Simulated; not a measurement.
Stepwise reaction of `[CH3][Ge]([F])([F])[F]` with water, as a gas-phase model of exchange steps in deposition or etching. ΔE in kJ/mol; ΔG adds harmonic PBE0-D4 terms to CCSD(T)/CBS, at 1 bar.

Isolated molecules relaxed with PBE0-D4/def2-TZVP; ΔE leaves out vibrations. CCSD(T)/CBS adds triple-zeta CCSD(T) − MP2 to the extrapolated MP2 energy (def2 sets, frozen cores). This one scheme is used for every species. Functionals use def2-TZVPP. B3LYP here is the variant with VWN-RPA as its local correlation; programs differ in this. For Ge outer-core shells are correlated without core-valence functions, which leaves a few kJ/mol of doubt a bond. Scalar relativity is left out up to krypton. One conformer a species, not always the lowest.

| step | reaction | PBE-D4 | B3LYP-D4 | ωB97M-V | CCSD(T)/CBS | ΔG(400 K) |
| --- | --- | --- | --- | --- | --- | --- |
| 2 | `[CH3][Ge]([OH])([F])[F]` + H₂O → `[CH3][Ge]([OH])([OH])[F]` + H–F | 31.1 | 32.7 | 32.3 | 28.0 | 28.4 |
| 3 | `[CH3][Ge]([OH])([OH])[F]` + H₂O → `[CH3][Ge]([OH])([OH])[OH]` + H–F | 35.6 | 37.6 | 37.0 | 32.6 | 36.3 |

Task: Give the row of step 1, `[CH3][Ge]([F])([F])[F]` + H₂O → `[CH3][Ge]([OH])([F])[F]` + H–F. (An estimate is asked.)

Result: Computed: 
```csv
step,reaction,PBE-D4,B3LYP-D4,ωB97M-V,CCSD(T)/CBS,ΔG(400 K)
1,`[CH3][Ge]([F])([F])[F]` + H₂O → `[CH3][Ge]([OH])([F])[F]` + H–F,22.5,23.4,23.2,19.5,16.2
```

Task: By hand: ΔE of the 3 steps together at CCSD(T)/CBS.

Result: (19.5) + (28.0) + (32.6) = 80.1 kJ/mol, or 26.7 kJ/mol a step.

In ΔE each step is higher than the one before. All are uphill at CCSD(T)/CBS. ΔG lies between 16.2 and 36.3 kJ/mol a step. PBE-D4 differs from CCSD(T)/CBS by 3.0 to 3.1 kJ/mol a step. Isolated molecules leave out the surface, adducts and barriers. Largest T1 diagnostic: 0.012.

Wall-clock times of runs on species here (2 to 11 atoms): PBE-D4/def2-TZVPP single point (6 runs), 0.2 to 2.4 s each; PBE0-D4/def2-TZVPP single point (6 runs), 0.15 to 3.7 s each; B97M-V/def2-TZVPP single point (6 runs), 0.45 to 8.5 s each; wB97M-V/def2-TZVPP single point (6 runs), 0.55 to 11 s each; CCSD(T)/def2-TZVPP single point (6 runs), 0.25 s to 4.3 min each; PBE0-D4/def2-TZVP vibrational analysis (6 runs), 0.8 s to 3.3 min each. They ran on 2 to 4 threads of various AMD EPYC and Intel Xeon processors (where recorded). Some hosts were shared, and the program was a development build.
